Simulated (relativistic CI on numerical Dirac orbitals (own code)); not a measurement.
Electric-dipole transitions in Fr³³⁺

Calculated at this level of theory: Dirac-Coulomb-Breit CI, separate exchange-only KLI orbitals for each configuration, model QED, unscaled Slater integrals (own radial code, finite nucleus).

Configurations in the expansion (outside the closed core [Ar] 3d10 4p6): 4s2 4d10 4f8, 4s2 4d9 4f9, 4s2 4d10 4f7 5s, 4s2 4d8 4f10, 4s2 4d10 4f6 5s2, 4s 4d10 4f9, 4s2 4d10 4f7 6s, 4d10 4f10, 4s2 4d10 4f7 7s, 4s 4d10 4f7 5s2. Levels of other configurations are missing.

| λ vac (Å) | Lower | Upper | A (s⁻¹) | gf | Branching (%) |
| --- | --- | --- | --- | --- | --- |
| 55.134 | 4s2 4d10 4f8 7F_6 [1] | 4s2 4d10 4f7 5s 5H°_6 [390] | 7.66e+04 | 4.54e-07 | 4.8 |
| 55.201 | 4s2 4d10 4f8 7F_6 [1] | 4s2 4d10 4f7 5s 7F°_5 [389] | 1.36e+05 | 6.81e-07 | 7.6 |
| 55.458 | 4s2 4d10 4f8 5D_4 [2] | 4s2 4d10 4f7 5s 3H°_5 [400] | 1.25e+05 | 6.34e-07 | 7.2 |
| 55.536 | 4s2 4d10 4f8 5D_4 [2] | 4s2 4d10 4f7 5s 5G°_5 [395] | 3.24e+05 | 1.65e-06 | 8.6 |
| 55.574 | 4s2 4d10 4f8 5D_4 [2] | 4s2 4d10 4f7 5s 5I°_4 [392] | 1.55e+05 | 6.48e-07 | 8.0 |
| 55.653 | 4s2 4d10 4f8 7F_6 [1] | 4s2 4d10 4f7 5s 3L°_7 [371] | 1.10e+05 | 7.68e-07 | 7.1 |
| 55.668 | 4s2 4d10 4f8 5D_4 [2] | 4s2 4d10 4f7 5s 7F°_5 [389] | 8.14e+04 | 4.16e-07 | 4.6 |
| 55.842 | 4s2 4d10 4f8 7F_6 [1] | 4s2 4d10 4f7 5s 3K°_6 [364] | 2.72e+05 | 1.65e-06 | 15.7 |
| 55.850 | 4s2 4d10 4f8 5D_4 [2] | 4s2 4d10 4f7 5s 7F°_3 [380] | 1.55e+05 | 5.08e-07 | 7.9 |
| 55.988 | 4s2 4d10 4f8 7F_6 [1] | 4s2 4d10 4f7 5s 5G°_6 [358] | 9.15e+04 | 5.59e-07 | 4.3 |
| 56.043 | 4s2 4d10 4f8 7F_6 [1] | 4s2 4d10 4f7 5s 5I°_7 [357] | 2.46e+05 | 1.74e-06 | 11.0 |
| 56.056 | 4s2 4d10 4f8 5D_4 [2] | 4s2 4d10 4f7 5s 5F°_3 [375] | 1.30e+05 | 4.30e-07 | 7.4 |
| 56.145 | 4s2 4d10 4f8 7F_6 [1] | 4s2 4d10 4f7 5s 5L°_7 [353] | 3.63e+05 | 2.58e-06 | 32.3 |
| 56.304 | 4s2 4d10 4f8 5D_4 [2] | 4s2 4d10 4f7 5s 5K°_5 [365] | 2.62e+05 | 1.37e-06 | 14.8 |
| 56.344 | 4s2 4d10 4f8 7F_6 [1] | 4s2 4d10 4f7 5s 5I°_6 [347] | 1.79e+05 | 1.11e-06 | 9.3 |
| 56.359 | 4s2 4d10 4f8 7F_5 [3] | 4s2 4d10 4f7 5s 5I°_4 [392] | 1.85e+05 | 7.91e-07 | 9.5 |
| 56.386 | 4s2 4d10 4f8 7F_5 [3] | 4s2 4d10 4f7 5s 5H°_6 [390] | 2.73e+05 | 1.69e-06 | 17.1 |
| 56.391 | 4s2 4d10 4f8 7F_2 [4] | 4s2 4d10 4f7 5s 5G°_2 [391] | 2.71e+05 | 6.45e-07 | 12.4 |
| 56.456 | 4s2 4d10 4f8 7F_5 [3] | 4s2 4d10 4f7 5s 7F°_5 [389] | 1.01e+05 | 5.28e-07 | 5.7 |
| 56.605 | 4s2 4d10 4f8 7F_6 [1] | 4s2 4d10 4f7 5s 5I°_6 [341] | 1.30e+05 | 8.12e-07 | 7.3 |
| 56.615 | 4s2 4d10 4f8 7F_5 [3] | 4s2 4d10 4f7 5s 5I°_6 [383] | 1.02e+05 | 6.36e-07 | 4.7 |
| 56.618 | 4s2 4d10 4f8 5D_4 [2] | 4s2 4d10 4f7 5s 7G°_4 [354] | 1.18e+05 | 5.12e-07 | 6.8 |
| 56.653 | 4s2 4d10 4f8 7F_6 [1] | 4s2 4d10 4f7 5s 5I°_5 [338] | 1.44e+05 | 7.61e-07 | 9.5 |
| 56.808 | 4s2 4d10 4f8 7F_6 [1] | 4s2 4d10 4f7 5s 7I°_7 [337] | 4.95e+05 | 3.59e-06 | 40.0 |
| 57.015 | 4s2 4d10 4f8 7F_6 [1] | 4s2 4d10 4f7 5s 7I°_6 [330] | 1.94e+05 | 1.23e-06 | 19.3 |
| 57.062 | 4s2 4d10 4f8 7F_6 [1] | 4s2 4d10 4f7 5s 7H°_7 [327] | 1.23e+05 | 9.04e-07 | 12.0 |
| 57.253 | 4s2 4d10 4f8 7F_2 [4] | 4s2 4d10 4f7 5s 7G°_2 [362] | 3.29e+05 | 8.09e-07 | 17.4 |
| 57.417 | 4s2 4d10 4f8 5D_4 [2] | 4s2 4d10 4f7 5s 5G°_5 [335] | 1.36e+05 | 7.41e-07 | 6.2 |
| 57.421 | 4s2 4d10 4f8 7F_6 [1] | 4s2 4d10 4f7 5s 7D°_5 [323] | 1.68e+05 | 9.16e-07 | 15.1 |
| 57.423 | 4s2 4d10 4f8 7F_5 [3] | 4s2 4d10 4f7 5s 5G°_5 [355] | 1.53e+05 | 8.33e-07 | 8.5 |
| 57.622 | 4s2 4d10 4f8 7F_3 [5] | 4s2 4d10 4f7 5s 7G°_2 [362] | 2.18e+05 | 5.42e-07 | 11.5 |
| 57.642 | 4s2 4d10 4f8 7F_2 [4] | 4s2 4d10 4f7 5s 7F°_1 [349] | 4.13e+05 | 6.18e-07 | 15.7 |
| 57.649 | 4s2 4d10 4f8 7F_3 [5] | 4s2 4d10 4f7 5s 7G°_3 [361] | 2.53e+05 | 8.82e-07 | 14.1 |
| 57.703 | 4s2 4d10 4f8 7F_6 [1] | 4s2 4d10 4f7 5s 5I°_7 [318] | 8.65e+04 | 6.48e-07 | 6.6 |
| 57.829 | 4s2 4d10 4f8 7F_3 [5] | 4s2 4d10 4f7 5s 7G°_4 [354] | 1.55e+05 | 7.00e-07 | 8.9 |
| 57.928 | 4s2 4d10 4f8 7F_5 [3] | 4s2 4d10 4f7 5s 3F°_4 [340] | 9.99e+04 | 4.52e-07 | 5.3 |
| 58.034 | 4s2 4d10 4f8 7F_4 [9] | 4s2 4d10 4f7 5s 5G°_4 [384] | 2.93e+05 | 1.33e-06 | 12.5 |
| 58.255 | 4s2 4d10 4f8 7F_5 [3] | 4s2 4d10 4f7 5s 5G°_5 [335] | 1.25e+05 | 7.01e-07 | 5.7 |
| 58.931 | 4s2 4d10 4f8 7F_2 [4] | 4s2 4d10 4f7 5s 5D°_2 [322] | 2.44e+05 | 6.36e-07 | 18.2 |
| 59.021 | 4s2 4d10 4f8 7F_2 [4] | 4s2 4d10 4f7 5s 7G°_3 [320] | 1.36e+05 | 4.98e-07 | 9.3 |
| 59.535 | 4s2 4d10 4f8 7F_3 [5] | 4s2 4d10 4f7 5s 5D°_4 [317] | 2.45e+05 | 1.17e-06 | 15.6 |
| 60.271 | 4s2 4d10 4f8 7F_2 [4] | 4s2 4d10 4f7 5s 7I°_3 [306] | 4.67e+05 | 1.78e-06 | 31.4 |
| 60.315 | 4s2 4d10 4f8 5H_6 [18] | 4s2 4d10 4f7 5s 5I°_6 [347] | 1.94e+05 | 1.38e-06 | 10.1 |
| 60.366 | 4s2 4d10 4f8 7F_0 [6] | 4s2 4d10 4f7 5s 5P°_1 [312] | 5.39e+05 | 8.83e-07 | 24.1 |
| 61.056 | 4s2 4d10 4f8 7F_1 [8] | 4s2 4d10 4f7 5s 7P°_2 [308] | 3.15e+05 | 8.82e-07 | 17.1 |

Terms are leading LS components. Brackets give the number of a level in order of energy, since labels repeat. The list gives strong lines, with weight on those to low levels, without lines whose two gauges differ by over a factor of 2.5, among the lowest 400 of 9810 levels, so that lines to higher ones, which can be the strongest, are missing. Levels whose partners in the same complex of configurations lie outside the list can be far off, and so can their lines. Rates are taken at the computed energies, electric ones in the length gauge.

At this charge energies of transitions that change n are usually good to better than 1 %, and those within a shell (Δn = 0) to a few per cent. Terms inside the open d or f shell come out 10 to 20 % too wide with unscaled integrals.

LS names give the leading component of a level, which can be under half, so a name can repeat, a term be missing and a line seem to break the LS rules.

The calculation behind this needed 29 s (wall time) on one thread (processor not recorded).
